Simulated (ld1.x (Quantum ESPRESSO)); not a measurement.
## How hard is this curium RRKJ potential?

ld1.x (Quantum ESPRESSO) 7.5 input, shortened:

```
&input
   title='Cm', zed=96., rel=0, dft='PBESOL', iswitch=3,
   config='[Rn] 5f7 6d1 7s2 7p0'
 /
 &inputp
   pseudotype=2, tm=.false., rho0=0.01, lloc=1,
   nlcc=.true., new_core_ps=.true., rcore=1.45
 /
4
6S  1  0   2.00   0.00  2.05  2.05  0.0
6D  3  2   1.00   0.00  3.85  3.85  0.0
5F  4  3   7.00   0.00  1.50  1.50  0.0
6P  2  1   6.00   0.00  1.90  1.90  0.0
 &test
   configts(1)='5f7 6s2 6p6 6d1 7s2 7p0'
 /
```

Occupied shells without a wave of their own: 7s. They enter only through the test configuration that unscreens the potential, and ld1.x also counts them in the model core charge.

The pseudo-atom Hamiltonian at the reference potential is diagonalised in spherical Bessel functions j_l(qr) that vanish at 20 bohr, with q² up to the cutoff. All-electron valence levels (Ry): 6s -2.9100, 7s -0.2632, 6d -0.2711, 5f -1.0921, 6p -1.7869, 7p -0.1046.

Question: How do the lowest levels (Ry) of each channel move with the cutoff, and are there ghosts?

Answer:

| cutoff (Ry) | s #1 | s #2 | d #1 | f #1 | f #2 | p #1 | p #2 | Σ f·Δε (mRy) |
| --- | --- | --- | --- | --- | --- | --- | --- | --- |
| 8 | -2.6409 | -0.2481 | -0.2655 | 0.0898 | 0.1934 | -1.6884 | -0.0987 | 9464.2 |
| 12 | -2.8249 | -0.2643 | -0.2711 | 0.0897 | 0.1928 | -1.6993 | -0.0993 | 8992.2 |
| 18 | -2.8943 | -0.2743 | -0.2711 | 0.0897 | 0.1923 | -1.7557 | -0.1028 | 8494.9 |
| 30 | -2.9007 | -0.2750 | -0.2711 | 0.0896 | 0.1907 | -1.7832 | -0.1052 | 8315.0 |
| 40 | -2.9092 | -0.2759 | -0.2711 | 0.0886 | 0.1718 | -1.7842 | -0.1053 | 8283.4 |
| 50 | -2.9099 | -0.2761 | -0.2711 | -0.3922 | 0.0903 | -1.7863 | -0.1054 | 4903.6 |
| 60 | -2.9100 | -0.2761 | -0.2711 | -0.8150 | 0.0901 | -1.7867 | -0.1055 | 1941.1 |
| 80 | -2.9100 | -0.2761 | -0.2711 | -1.0799 | 0.0901 | -1.7868 | -0.1055 | 86.3 |
| 110 | -2.9101 | -0.2761 | -0.2711 | -1.0918 | 0.0901 | -1.7868 | -0.1055 | 2.7 |
| 140 | -2.9101 | -0.2761 | -0.2711 | -1.0921 | 0.0901 | -1.7868 | -0.1055 | 0.3 |
| 180 | -2.9101 | -0.2761 | -0.2711 | -1.0921 | 0.0901 | -1.7869 | -0.1055 | 0.1 |
| 400 | -2.9101 | -0.2761 | -0.2711 | -1.0921 | 0.0901 | -1.7869 | -0.1055 | 0.0 |

Result: no extra level below or beside the all-electron valence levels (s, d, f, p tested); 10 mRy is reached at 100 Ry and 1 mRy at 140 Ry.

ld1.x takes every shell without a wave as core, so the model core holds the 7s electrons as well and exchange and correlation see them twice. This cancels in the reference configuration, but the file is broken for other ones, and its errors say nothing about a proper core correction. Its largest configuration-test error is -1814 meV.

Cost: the run behind this took 2.2 s of wall time on one thread (processor not recorded).
